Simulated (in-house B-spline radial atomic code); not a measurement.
Whole-atom quantities along the 23-electron series, configuration 1s2 2s2 2p6 3s2 3p6 3d3/2(4) 3d5/2(1). Breit and QED terms are first order and not part of the total energy; the density at the nucleus is averaged over the nuclear charge. Computed with an all-electron radial atomic-structure program (B-spline basis): Dirac-Hartree-Fock, jj configuration that fills j = l - 1/2 first, finite nuclei.

```tsv
ion	Z	E/Z² (Eh)	Σ<r²> (bohr²)	n(0)/Z³ (bohr⁻³)	Lamb diamagnetic shielding (ppm)	repulsion over attraction	Breit energy (eV)	self-energy (eV)	vacuum polarisation (eV)
Au56+	79	-2.583	0.46353	3.9267	8320.76	0.055128	525.96	487.87	-94.852
Hg57+	80	-2.5927	0.44881	4.0893	8473.65	0.054343	548.8	512.7	-101.15
Tl58+	81	-2.6025	0.43471	4.2661	8628.9	0.053573	572.38	538.61	-107.85
Pb59+	82	?	?	?	?	?	?	?	?
Bi60+	83	-2.6223	0.40827	4.6416	8946.68	0.052074	621.83	593.9	-122.52
Po61+	84	-2.6323	0.39586	4.8375	9109.39	0.051345	647.74	623.36	-130.54
At62+	85	-2.6424	0.38395	5.0718	9275.04	0.050627	674.49	654.11	-139.1
Rn63+	86	-2.6525	0.37251	5.2409	9442.92	0.049924	702.03	686.17	-148.05
Fr64+	87	?	?	?	?	?	?	?	?
Ra65+	88	-2.6732	0.35096	5.7364	9788.67	0.048546	759.81	754.6	-167.93
Ac66+	89	-2.6837	0.34079	6.0429	9966.69	0.047872	790.09	791.12	-178.92
Th67+	90	-2.6943	0.33102	6.2723	10147.3	0.047211	821.25	829.24	-190.37
Pa68+	91	?	?	?	?	?	?	?	?
U69+	92	-2.7159	0.31253	6.8658	10520	0.045915	886.58	910.72	-215.74
Np70+	93	-2.727	0.30379	7.2966	10713.1	0.045276	920.87	954.31	-229.99
```

(1) Fill in the row of Pb59+.

(2) Fill in the row of Fr64+.

(3) Fill in the row of Pa68+.

(4) With what power of Z does the column «vacuum polarisation (eV)» change over this range?

Results:

(1) E/Z² (Eh): -2.6124; Σ<r²> (bohr²): 0.42121; n(0)/Z³ (bohr⁻³): 4.4478; Lamb diamagnetic shielding (ppm): 8786.53; repulsion over attraction: 0.052817; Breit energy (eV): 596.72; self-energy (eV): 565.66; vacuum polarisation (eV): -114.97.

(2) E/Z² (Eh): -2.6628; Σ<r²> (bohr²): 0.36152; n(0)/Z³ (bohr⁻³): 5.4869; Lamb diamagnetic shielding (ppm): 9614.28; repulsion over attraction: 0.049229; Breit energy (eV): 730.48; self-energy (eV): 719.64; vacuum polarisation (eV): -157.7.

(3) E/Z² (Eh): -2.7051; Σ<r²> (bohr²): 0.3216; n(0)/Z³ (bohr⁻³): 6.6377; Lamb diamagnetic shielding (ppm): 10332.5; repulsion over attraction: 0.046556; Breit energy (eV): 853.47; self-energy (eV): 869.1; vacuum polarisation (eV): -202.87.

(4) A fit of the logarithm of its size against log Z from Z = 79 to 93 has slope 5.42.

Cost: 15 timed runs behind this took 0.24 to 1.2 s of wall time each (median 0.36 s), on one thread (processor not recorded).
